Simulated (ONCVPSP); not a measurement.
**PBE ONCV dataset for cerium, scalar-relativistic all-electron reference.**

```json
{
 "Element": "Ce (Z = 58)",
 "Generator": "ONCVPSP 4.0.1",
 "Type": "optimised norm-conserving Vanderbilt (ONCV)",
 "Functional": "PBE",
 "Relativity": "scalar-relativistic",
 "Frozen core": "[Xe]",
 "Valence charge": "4",
 "Reference configuration": "4f1 5d1.5 6s1.5",
 "Partial waves": "6s: rc 3.85 bohr, ncon 4, nbas 7, qcut 1.8 1/bohr, 1 projector; p scattering state at 0.31 Ha: rc 3.40 bohr, ncon 4, nbas 8, qcut 2.9 1/bohr, 2 projectors, debl 0.9 Ha; 5d: rc 2.85 bohr, ncon 4, nbas 7, qcut 3.9 1/bohr, 2 projectors, debl 1.3 Ha; 4f: rc 1.75 bohr, ncon 4, nbas 9, qcut 10.3 1/bohr, local",
 "Local potential": "the f channel",
 "Core correction": "none"
}
```

All-electron outer shells of the reference configuration (PBE, scalar-relativistic, ld1.x):

```json
{"shell": "5p", "level (eV)": "-22.45", "outermost node (bohr)": "0.81", "outermost maximum (bohr)": "1.55"}
{"shell": "4f", "level (eV)": "-4.54", "outermost node (bohr)": "–", "outermost maximum (bohr)": "0.71"}
{"shell": "6s", "level (eV)": "-3.46", "outermost node (bohr)": "1.82", "outermost maximum (bohr)": "3.82"}
{"shell": "5d", "level (eV)": "-2.56", "outermost node (bohr)": "0.92", "outermost maximum (bohr)": "2.18"}
```

(1) Does this generation succeed?

Results:

(1) No. ONCVPSP 4.0.1 stopped with "ERROR pspot: first pseudo wave function has node, program will stop": the optimised pseudo-wave of the first projector has a node, so the radial equation cannot be inverted for a potential. It happened in the s channel.

Run time: the ONCVPSP run behind this lasted 0.52 s of wall time on one thread (processor not recorded).
